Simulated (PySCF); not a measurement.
One ligand changed at a time: L-Cu-X. Isolated molecules, 0 K electronic values unless said otherwise. One relaxed conformer stands for each flexible species; it need not be the lowest. Multiplicities are imposed; where one is given, others were not computed.

Calculation: B3LYP-D3(BJ)/def2-TZVP // TPSS-D3(BJ)/def2-SVP run with PySCF 2.14.0. All candidates: neutral, multiplicity 1. B3LYP has the VWN-RPA correlation part, as in Gaussian. 

The HOMO–LUMO gap is 4.81 eV, the HOMO is -5.55 eV and the LUMO is -0.74 eV.

**Question.** Which member has these values?
(A) [Cu(H2O)(CH3)]
(B) [Cu(CO)(OH)]
(C) [Cu(NH3)(H)]
(D) [Cu(H2O)(CN)]

**Answer.** C, [Cu(NH3)(H)]. The others give [Cu(CO)(OH)]: 4.38 eV, -6.97 eV, -2.59 eV; [Cu(H2O)(CH3)]: 4.36 eV, -5.53 eV, -1.17 eV; [Cu(H2O)(CN)]: 5.27 eV, -7.22 eV, -1.95 eV
